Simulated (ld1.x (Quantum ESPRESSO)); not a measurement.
## Transferability test, TM potential for radium (Ra)

Ra, norm-conserving Troullier–Martins (Kleinman–Bylander form), made with ld1.x (Quantum ESPRESSO) 7.5 (PBEsol, scalar-relativistic). Core [Xe] 4f14 5d10, reference 6s2 6p6 6d0 7s2 7p0. Waves: 6s (bound): rc 1.90 bohr; 6p (bound): rc 3.20 bohr; 6d (bound, empty): rc 2.95 bohr. Local part: the d channel. Core correction: Bessel-smoothed model core inside 0.90 bohr.

Occupied shells without a wave of their own: 7s. They enter only through the test configuration that unscreens the potential, and ld1.x also counts them in the model core charge.

Energies are relative to the spin-unpolarised reference configuration 6s2 6p6 6d0 7s2 7p0; without spin polarisation the order of configurations can differ from experiment.

ld1.x takes every shell without a wave as core, so the model core holds the 7s electrons as well and exchange and correlation see them twice. This cancels in the reference configuration, but the file is broken for other ones, and its errors say nothing about a proper core correction.

| valence configuration | charge | ΔE all-electron (eV) | error AE − PS (meV) |
| --- | --- | --- | --- |
| 6s2 6p6 6d0 7s1 7p0 | +1 | 5.471 | -419 |
| 6s2 6p6 6d0 7s0 7p0 | +2 | 15.546 | -1443 |
| 6s2 6p6 6d0 7s1.5 7p0 | +0.5 | 2.184 | -149 |
| 6s2 6p6 6d0 7s1 7p1 | 0 | 2.370 | -243 |
| 6s2 6p5 6d0 7s2 7p0 | +1 | 20.835 | +17 |
| 6s2 6p6 6d0 7s0 7p2 | 0 | 4.853 | -621 |
| 6s2 6p6 6d0.5 7s1.5 7p0 | 0 | 0.993 | -100 |

The calculation behind this needed 1.8 s of wall time on one thread (processor not recorded).
